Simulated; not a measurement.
`CC(N)[SeH]` and `CC([SiH3])[SeH]` differ in one atom or group.

PBE0-D4/def2-TZVP geometries, multiplicity 1. Each molecule was computed in one conformer, which needn't be the lowest.

Scalar relativity is left out up to krypton. Spin–orbit coupling is left out; it splits and shifts lone-pair levels of the heavy atoms by tenths of an eV.

| property | `CC(N)[SeH]` |
| --- | --- |
| HOMO–LUMO gap (B3LYP/def2-TZVPP) / eV | 6.08 |
| size of the dipole moment (PBE/def2-TZVPP) / D | 2.61 |
| HOMO energy (PBE0/def2-TZVPP) / eV | -6.40 |
| LUMO energy (B3LYP/def2-TZVPP) / eV | -0.10 |
| LUMO energy (PBE/def2-TZVPP) / eV | -0.74 |
| HOMO–LUMO gap (PBE0/def2-TZVPP) / eV | 6.58 |

Q: What does the change do to each property? (Best estimate.)

A: The calculation gave: 
| property | `CC([SiH3])[SeH]` | shift |
| --- | --- | --- |
| HOMO–LUMO gap (B3LYP/def2-TZVPP) / eV | 5.81 | -0.27 |
| size of the dipole moment (PBE/def2-TZVPP) / D | 1.12 | -1.49 |
| HOMO energy (PBE0/def2-TZVPP) / eV | -6.54 | -0.14 |
| LUMO energy (B3LYP/def2-TZVPP) / eV | -0.50 | -0.40 |
| LUMO energy (PBE/def2-TZVPP) / eV | -1.15 | -0.41 |
| HOMO–LUMO gap (PBE0/def2-TZVPP) / eV | 6.26 | -0.32 |

With PBE0 the HOMO falls by 0.14 eV and the LUMO falls by 0.44 eV, so the gap narrows by about 0.30 eV. PBE moves the HOMO by -0.16 eV and ωB97M-V by -0.11 eV. The zero-point energy changes by -6.7 kJ/mol with +3 modes. Dipoles are sizes alone; their direction can turn.

Positive LUMOs are unbound, so they and the gaps depend on the basis.

B3LYP here is the variant with VWN-RPA as its local correlation; programs differ in this.

Wall times of runs on species here (11 to 12 atoms): PBE0-D4/def2-TZVPP single point (2 runs), 2.3 to 3.3 s each; B97M-V/def2-TZVPP single point (2 runs), 7.5 to 9.5 s each; wB97M-V/def2-TZVPP single point (2 runs), 9 to 13 s each; PBE0-D4/def2-TZVP relaxation (2 runs), 22 to 29 s each; PBE0-D4/def2-TZVP vibrational analysis (2 runs), 1.9 to 2.6 min each. They ran on 4 threads of Arm Neoverse V2. The hosts were shared, and the program was a development build.
